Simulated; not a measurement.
Input (CCSD(T)/def2-TZVPPD):
A basis named .json is the Basis Set Exchange file of that set.

Input:
```yaml
crystal:
  periodic: [false, false, false]
  atoms:
    - {symbol: Sr, position_ang: [-0.00000000, -0.00000000, -0.42582728]}
    - {symbol: O, position_ang: [0.00000000, 0.00000000, 1.69169827]}
    - {symbol: H, position_ang: [0.00000000, 0.00000000, 2.64785055]}
basis:
  gaussian:
    orbitals: def2-TZVPPD.json
total_charge: 1
magnetization: {spin_polarized: false}
correlation: {method: ccsd_t, electrons: outside_noble_gas}
```

Output:

```
Functional definition: HF
integrals: 0.10 GiB planned
594 factors; integrals over basis functions are off by at most 1.2e-3 eV
mean field: 0.16 GiB planned
mean field evaluation 1: about -2861.6284 eV, gradient 9.3e1 eV
mean field evaluation 2: about -2861.6383 eV, gradient 9.3e1 eV
mean field evaluation 4: about -2876.1348 eV, gradient 9.0e0 eV
mean field evaluation 8: about -2876.2981 eV, gradient 5.3e-4 eV
mean field evaluation 16: about -2876.2840 eV, gradient 2.4e-1 eV
mean field evaluation 32: about -2859.9430 eV, gradient 1.7e0 eV
mean field -2876.29811123 eV, -105.7020059629 hartree, gradient 8.6e-6 eV, S^2 0.000000; 0 other end points of the search recorded, 0 dependent functions left out
5 core orbitals not correlated, not the lowest: weight in the atoms' cores, before any rotation towards them, 0.714 or more for the frozen orbitals, at most 0.273 for the correlated occupied ones
reference -2876.29811123 eV, -105.7020059629 hartree; 4, 4 occupied and 88, 88 virtual orbitals, 594 factors
second order -7.42573301 eV of doubles, -0.00000000 eV of singles
coupled cluster: 0.21 GiB planned
cycle   1  -7.16048651 eV  change    2.7e-1 eV  update   7.4e-2
cycle   2  -7.32685948 eV  change   -1.7e-1 eV  update   2.7e-2
cycle   3  -7.37866075 eV  change   -5.2e-2 eV  update   1.0e-2
cycle   4  -7.37608762 eV  change    2.6e-3 eV  update   3.1e-3
cycle   5  -7.37412000 eV  change    2.0e-3 eV  update   1.1e-3
cycle   6  -7.37430540 eV  change   -1.9e-4 eV  update   4.7e-4
cycle   7  -7.37433927 eV  change   -3.4e-5 eV  update   1.3e-4
cycle   8  -7.37425788 eV  change    8.1e-5 eV  update   5.2e-5
cycle   9  -7.37424613 eV  change    1.2e-5 eV  update   1.4e-5
cycle  10  -7.37425018 eV  change   -4.0e-6 eV  update   4.7e-6
perturbative correction -0.26938567 eV, -0.0098997407 hartree
Total energy: -2883.94174708 eV, -105.9829043992 hartree
```

This state (charge 1, singlet) is run at the relaxed geometry of the species with charge 0 and multiplicity 2.
